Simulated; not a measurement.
The bohrium ion Bh5+, configuration [Rn] 5f(5/2: 5, 7/2: 8) 6d(3/2: 3, 5/2: 0) (not the ground configuration).

Method: Dirac Kohn-Sham, BLYP, spin-unpolarised, spherical densities, finite nucleus; Fermi nuclear charge, rms radius 5.97 fm (estimated from 0.836 A^(1/3) + 0.57 fm); computed with a radial shooting solver on a logarithmic mesh with Libxc functionals.

Energy parts (eV):
| part | energy |
|---|---|
| total | -1137105.43 |
| kinetic | 1547273.85 |
| electron-nucleus | -3072485.19 |
| Hartree | 405522.50 |
| exchange-correlation | -17416.58 |

Orbitals (lengths in bohr, moments of r in powers of bohr; <r^-3> diverges for s and p1/2):
[
 {"orbital": "1s1/2", "occ.": "2", "eigenvalue (eV)": "-169322.5", "<r^-3>": "-", "<r>": "0.01070", "<r^4>": "8.337e-08"},
 {"orbital": "2s1/2", "occ.": "2", "eigenvalue (eV)": "-33699.88", "<r^-3>": "-", "<r>": "0.04394", "<r^4>": "0.00001033"},
 {"orbital": "2p1/2", "occ.": "2", "eigenvalue (eV)": "-32760.95", "<r^-3>": "-", "<r>": "0.03454", "<r^4>": "5.526e-06"},
 {"orbital": "2p3/2", "occ.": "4", "eigenvalue (eV)": "-24368.88", "<r^-3>": "62100", "<r>": "0.04705", "<r^4>": "0.00001445"},
 {"orbital": "3s1/2", "occ.": "2", "eigenvalue (eV)": "-8951.556", "<r^-3>": "-", "<r>": "0.1157", "<r^4>": "0.0003693"},
 {"orbital": "3p1/2", "occ.": "2", "eigenvalue (eV)": "-8499.796", "<r^-3>": "-", "<r>": "0.1074", "<r^4>": "0.0003014"},
 {"orbital": "3p3/2", "occ.": "4", "eigenvalue (eV)": "-6492.278", "<r^-3>": "16500", "<r>": "0.1297", "<r^4>": "0.0006032"},
 {"orbital": "3d3/2", "occ.": "4", "eigenvalue (eV)": "-5783.281", "<r^-3>": "2980", "<r>": "0.1108", "<r^4>": "0.0003668"},
 {"orbital": "3d5/2", "occ.": "6", "eigenvalue (eV)": "-5420.910", "<r^-3>": "2063", "<r>": "0.1171", "<r^4>": "0.0004400"},
 {"orbital": "4s1/2", "occ.": "2", "eigenvalue (eV)": "-2528.648", "<r^-3>": "-", "<r>": "0.2487", "<r^4>": "0.007020"},
 {"orbital": "4p1/2", "occ.": "2", "eigenvalue (eV)": "-2311.524", "<r^-3>": "-", "<r>": "0.2446", "<r^4>": "0.006840"},
 {"orbital": "4p3/2", "occ.": "4", "eigenvalue (eV)": "-1750.287", "<r^-3>": "4727", "<r>": "0.2859", "<r^4>": "0.01249"},
 {"orbital": "4d3/2", "occ.": "4", "eigenvalue (eV)": "-1410.482", "<r^-3>": "827.6", "<r>": "0.2780", "<r^4>": "0.01207"},
 {"orbital": "4d5/2", "occ.": "6", "eigenvalue (eV)": "-1315.584", "<r^-3>": "553.6", "<r>": "0.2894", "<r^4>": "0.01403"},
 {"orbital": "4f5/2", "occ.": "6", "eigenvalue (eV)": "-868.4102", "<r^-3>": "148.1", "<r>": "0.2695", "<r^4>": "0.01202"},
 {"orbital": "4f7/2", "occ.": "8", "eigenvalue (eV)": "-841.0482", "<r^-3>": "135.3", "<r>": "0.2748", "<r^4>": "0.01290"},
 {"orbital": "5s1/2", "occ.": "2", "eigenvalue (eV)": "-667.1422", "<r^-3>": "-", "<r>": "0.4969", "<r^4>": "0.1063"},
 {"orbital": "5p1/2", "occ.": "2", "eigenvalue (eV)": "-572.9103", "<r^-3>": "-", "<r>": "0.5074", "<r^4>": "0.1183"},
 {"orbital": "5p3/2", "occ.": "4", "eigenvalue (eV)": "-418.0813", "<r^-3>": "1297", "<r>": "0.5909", "<r^4>": "0.2171"},
 {"orbital": "5d3/2", "occ.": "4", "eigenvalue (eV)": "-280.3495", "<r^-3>": "201.2", "<r>": "0.6324", "<r^4>": "0.3035"},
 {"orbital": "5d5/2", "occ.": "6", "eigenvalue (eV)": "-257.8134", "<r^-3>": "131.7", "<r>": "0.6587", "<r^4>": "0.3576"},
 {"orbital": "5f5/2", "occ.": "5", "eigenvalue (eV)": "-99.2543", "<r^-3>": "23.93", "<r>": "0.8036", "<r^4>": "0.9891"},
 {"orbital": "5f7/2", "occ.": "8", "eigenvalue (eV)": "-95.0020", "<r^-3>": "21.41", "<r>": "0.8231", "<r^4>": "1.095"},
 {"orbital": "6s1/2", "occ.": "2", "eigenvalue (eV)": "-156.1676", "<r^-3>": "-", "<r>": "1.041", "<r^4>": "2.047"},
 {"orbital": "6p1/2", "occ.": "2", "eigenvalue (eV)": "-124.3149", "<r^-3>": "-", "<r>": "1.122", "<r^4>": "2.834"},
 {"orbital": "6p3/2", "occ.": "4", "eigenvalue (eV)": "-94.4540", "<r^-3>": "237.5", "<r>": "1.341", "<r^4>": "5.776"},
 {"orbital": "6d3/2", "occ.": "3", "eigenvalue (eV)": "-57.3988", "<r^-3>": "25.11", "<r>": "1.684", "<r^4>": "15.27"},
 {"orbital": "6d5/2", "occ.": "0", "eigenvalue (eV)": "-54.6360", "<r^-3>": "16.11", "<r>": "1.761", "<r^4>": "18.16"}
]

The highest occupied level is 6d3/2 at -57.399 eV. The density falls to 0.001 e/bohr^3 at r = 3.22 bohr.

Timing: the calculation behind this needed 0.15 s of wall time on one thread (processor not recorded).
